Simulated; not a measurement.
Values are calculated unless marked as measured or tabulated.
Te IV, configuration [Kr] 4d10 5s2 5d1 (not the ground configuration). Code: a radial shooting solver on a logarithmic mesh with Libxc functionals. Model: Dirac Kohn-Sham, PBE, spin-unpolarised, spherical densities, finite nucleus; open shells fill j = l - 1/2 first; Fermi nuclear charge, rms radius 4.7423 fm.

Normalised radial functions P(r) = r R(r) (large component), r in bohr:

```
   r/bohr * 4p1/2 (the largest magnitude, 1.29, reaches the edge; | marks zero)
 0.002696                             *
 0.003138                             *
 0.003624                             *
 0.004185                             *
 0.004834                             |*
 0.005627                             |*
 0.006499                             |*
 0.007505                             |*
 0.008737                             |*
  0.01009                             | *
  0.01165                             | *
  0.01357                             |  *
  0.01567                             |  *
  0.01809                             |   *
  0.02106                             |    *
  0.02433                             |    *
   0.0281                             |     *
  0.03271                             |      *
  0.03777                             |       *
  0.04362                             |        *
  0.05079                             |         *
  0.05865                             |         *
  0.06774                             |         *
  0.07885                             |       *
  0.09107                             |     *
   0.1052                             |  *
   0.1215                             *
   0.1414                        *    |
   0.1633                    *        |
   0.1886                *            |
   0.2196              *              |
   0.2536               *             |
   0.2928                  *          |
   0.3409                        *    |
   0.3937                             |  *
   0.4547                             |          *
   0.5293                             |                  *
   0.6113                             |                        *
    0.706                             |                          *
   0.8219                             |                         *
   0.9492                             |                     *
    1.096                             |                *
    1.276                             |          *
    1.474                             |      *
    1.702                             |   *
    1.982                             | *
    2.288                             |*
    2.643                             *
    3.052                             *
    3.553                             *
    4.104                             *
    4.739                             *
    5.517                             *
    6.372                             *
    7.358                             *
    8.566                             *
    9.893                             *
```

4p1/2: eigenvalue -154.63 eV, 2 radial nodes at r = 0.119, 0.375 bohr, <r> = 0.801 bohr, 90 % of the charge inside 1.17 bohr.

Run time: the calculation behind this took 0.17 s on one thread of Arm Neoverse N1. The host was shared with other jobs.
